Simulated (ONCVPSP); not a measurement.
What one change does to a pseudopotential (Ra (Z = 88), ONCV)

| Property | Result |
| --- | --- |
| Element | Ra |
| Generator | ONCVPSP 4.0.1 |
| Type | optimised norm-conserving Vanderbilt (ONCV) |
| Functional | PBEsol |
| Relativity | scalar-relativistic |
| Frozen core | [Xe] 4f14 5d10 |
| Valence charge | 10 |
| Reference configuration | 6s2 6p6 7s2 |
| Partial waves | 6s+7s: rc 2.55 bohr, ncon 3, nbas 7, qcut 3.6 1/bohr, 2 projectors; 6p: rc 3.50 bohr, ncon 5, nbas 8, qcut 4.6 1/bohr, 3 projectors, debl 2.1 Ha; d scattering state at 0.2 Ha: rc 2.55 bohr, ncon 4, nbas 8, qcut 3.8 1/bohr, local |
| Local potential | the d channel |
| Core correction | Teter function, fcfact 5.5, rcfact 1.3 |

In the d channel the program set the typed energies aside and used 0.050 Ha.

Change: s: qcut 2.1.

Cutoffs: the cutoffs (Ha) at which the residual kinetic energy of the hardest occupied pseudo-wave falls to 1 and 0.1 mHa per electron; they do not see the model core or the augmentation charge, which bear on the density cutoff. Errors are all-electron minus pseudo energies relative to the spin-unpolarised reference configuration.

How do hardness, ghosts and transferability respond?

The potential gets neither clearly harder nor softer (5.0 Ha and 7.6 Ha → 4.1 Ha and 22 Ha); the p channel sets the loose cutoff, while the largest relative change is in s, which becomes softer; of the 4 tests that both files solve, the error grows in 2 and shrinks in 0 by more than 15 % and 0.3 meV (median size 3.8 → 4.9 meV); the range in which the s phases agree narrows (upper end 2.7 → 0.7); neither file shows a bound ghost.

```tsv
quantity	base	changed
cutoff, loose	5.0 Ha	4.1 Ha
cutoff, tight	7.6 Ha	22 Ha
loose cutoff by channel	s 5.0 Ha, p 4.1 Ha	s 3.7 Ha, p 4.1 Ha
bound ghosts	none	none
GHOST(+) flags under 300 eV	none	none
error for 6s2 6p6 7s1, meV [ΔE 5.47 eV]	-1.3	-1.4
error for 6s2 6p6 7s0, meV [ΔE 15.55 eV]	-6.3	-8.3
error for 6s2 6p6 7s1.5, meV [ΔE 2.18 eV]	-0.4	-0.4
error for 6s2 6p6 6d1 7s0, meV [ΔE 7.09 eV]	-16	-20
s: phases at 2.59 bohr within 0.05 rad from the reference energy up to (Ha; the scan ends near 5)	2.7	0.7
p: phases at 3.55 bohr within 0.05 rad from the reference energy up to (Ha; the scan ends near 5)	to the end of the scan	to the end of the scan
d: phases at 2.59 bohr within 0.05 rad from the reference energy up to (Ha; the scan ends near 5)	1.8	1.8
rms error of d²Exc/dni dnj with the model core, mHa	0.62	0.76
```

Timing: of two timed runs behind this, the shorter needed 6.6 s of wall time and the longer 6.9 s, on one thread (processor not recorded).
